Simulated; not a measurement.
Reaction (cleavage of the Ge–Si bond): `N[SiH2][GeH2][NH2]` + `C=N` → `C=[N][GeH2][NH2]` + `N[SiH3]`

Isolated molecules relaxed with PBE0-D4/def2-TZVP; ΔE leaves out vibrations. CCSD(T)/CBS adds triple-zeta CCSD(T) − MP2 to the extrapolated MP2 energy (def2 sets, frozen cores). This one scheme is used for every species. DFT in def2-TZVPP. B3LYP here is the variant with VWN-RPA as its local correlation; programs differ in this. For Ge outer-core shells are correlated without core-valence functions, which leaves a few kJ/mol of doubt a bond. Scalar relativity is left out up to krypton. One conformer a species, not always the lowest.

`N[SiH2][GeH2][NH2]`:

Z-matrix (Å, degrees):
```
Si
Ge 1 2.391
N 1 1.729 2 107.0
H 1 1.489 2 110.2 3 115.6
H 1 1.498 2 110.6 3 -126.6
N 2 1.855 1 113.2 3 -60.6
H 2 1.544 1 110.1 3 57.9
H 2 1.541 1 112.1 3 179.2
H 3 1.008 1 119.2 2 162.9
H 3 1.008 1 119.0 2 -57.4
H 6 1.012 2 112.1 1 -70.2
H 6 1.013 2 112.1 1 50.4
```

`C=N`:

Cartesian coordinates in Å:
```
C -0.332 0.192 -0.073
N 0.920 0.057 -0.136
H -1.015 -0.516 0.411
H -0.790 1.072 -0.527
H 1.218 -0.804 0.324
```

`C=[N][GeH2][NH2]`:

Cartesian coordinates in Å:
```
C 0.161 1.985 -0.267
N -0.170 0.897 -0.805
Ge 0.494 -0.701 -0.091
N -0.848 -1.825 0.435
H -0.223 2.933 -0.664
H 0.833 2.079 0.604
H 1.356 -0.369 1.149
H 1.274 -1.400 -1.211
H -1.434 -1.459 1.172
H -1.441 -2.140 -0.321
```

`N[SiH3]`:

```xyz
7

N     0.405   -0.110   -0.981
Si   -0.145    0.092    0.636
H     0.157    0.572   -1.680
H     0.443   -1.033   -1.382
H     0.162    1.485    1.053
H    -1.606   -0.126    0.862
H     0.584   -0.880    1.491
```

Problem. Is it downhill or uphill in electronic energy at CCSD(T)/CBS, and by how much? (An estimate is asked.)

Solution. The program gave: Downhill: ΔE = -0.8 kcal/mol.

Problem. What do these levels give: PBE0-D4, ωB97X-V, B3LYP, SCS-MP2/def2-TZVPP, HF/def2-QZVPP, MP2/CBS(def2)? (Best estimate.)

Solution. Computed: PBE0-D4 1.7, ωB97X-V -1.0, B3LYP -0.8, SCS-MP2/def2-TZVPP -3.6, HF/def2-QZVPP -4.9, MP2/CBS(def2) -2.5 kcal/mol.

Largest T1 diagnostic among the species: 0.012.

From PBE to PBE0 (25 % exact exchange), in def2-TZVPP and without D4, ΔE moves by −0.8 kcal/mol. In def2-TZVPP, CCSD(T) changes the Hartree–Fock value by +3.3 kcal/mol (the triples alone add +0.1 kcal/mol) and MP2 changes it by +1.6 kcal/mol.

Wall-clock times of runs on species here (5 to 12 atoms): PBE0-D4/def2-TZVPP single point (4 runs), 0.6 to 3 s each; wB97X-V/def2-TZVPP single point (4 runs), 1.8 to 7 s each; PBE0-D4/def2-TZVP vibrational analysis (2 runs), 11 to 15 s each; PBE0-D4/def2-TZVP relaxation (4 runs), 4 to 75 s each; CCSD(T)/def2-QZVPP single point (2 runs), 21 to 49 s each; CCSD(T)/def2-TZVPP single point (4 runs), 2.5 s to 3.2 min each. They ran on 2 to 4 threads of Arm Neoverse V1 or Arm Neoverse V2 (where recorded). Some hosts were shared with other jobs. The program was a development build.
